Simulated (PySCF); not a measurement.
The aim was a calculation of BiBr3, charge -1, doublet, geometry from GFN2-xTB (such geometries of metal compounds can be far from the true shape) (a state made from the parent by changing its charge; the spin is typed, not shown lowest) (core potentials on Bi) with DF-M062X/def2-SV(P) (PySCF).

PySCF was given this input:
```python
from pyscf import gto, scf, dft

mol = gto.M(
    atom='''
Bi
Br 1 2.810173
Br 1 2.810173 2 120.000000
Br 1 2.810173 3 120.000000 2 -180.000000
''',
    basis='def2-sv(p)',
    ecp={'Bi': 'def2-sv(p)'},
    charge=-1,
    spin=1,
    verbose=4,
)

mf = dft.UKS(mol)
mf.xc = 'm062x'
mf = mf.density_fit(auxbasis='def2-universal-jkfit')
mf.kernel
print('E =', mf.e_tot)
```

What the program printed (banner, timings and long lists left out):

```
PySCF version 2.14.0

[INPUT] verbose = 4
[INPUT] num. atoms = 4
[INPUT] num. electrons = 129
[INPUT] charge = -1
[INPUT] spin (= nelec alpha-beta = 2S) = 1
[INPUT] symmetry False subgroup None
[INPUT] Mole.unit = angstrom
[INPUT] Symbol           X                Y                Z      unit          X                Y                Z       unit  Magmom
[INPUT]  1 Bi     0.000000000000   0.000000000000   0.000000000000 AA    0.000000000000   0.000000000000   0.000000000000 Bohr   0.0
[INPUT]  2 Br     2.810173000000   0.000000000000   0.000000000000 AA    5.310457332647   0.000000000000   0.000000000000 Bohr   0.0
[INPUT]  3 Br    -1.405086500000   0.000000000000   2.433681207029 AA   -2.655228666324   0.000000000000   4.598990955786 Bohr   0.0
[INPUT]  4 Br    -1.405086500000   0.000000000000  -2.433681207029 AA   -2.655228666324   0.000000000000  -4.598990955786 Bohr   0.0

nuclear repulsion = 854.30725737706
number of shells = 46
number of NR pGTOs = 283
number of NR cGTOs = 122
basis = def2-sv(p)
ecp = {'Bi': 'def2-sv(p)'}
E = 0
```

### Question
Diagnose this run.

### Answer
mf.kernel was named but not called. No SCF is run; the script ends without an error and prints an energy of 0. Mend: mf.kernel().
```diff
 mf = mf.density_fit(auxbasis='def2-universal-jkfit')
-mf.kernel
-print('E =', mf.e_tot)
+mf.kernel()
+mf.analyze()
```
The mended run converges to -7936.38539 Eh.
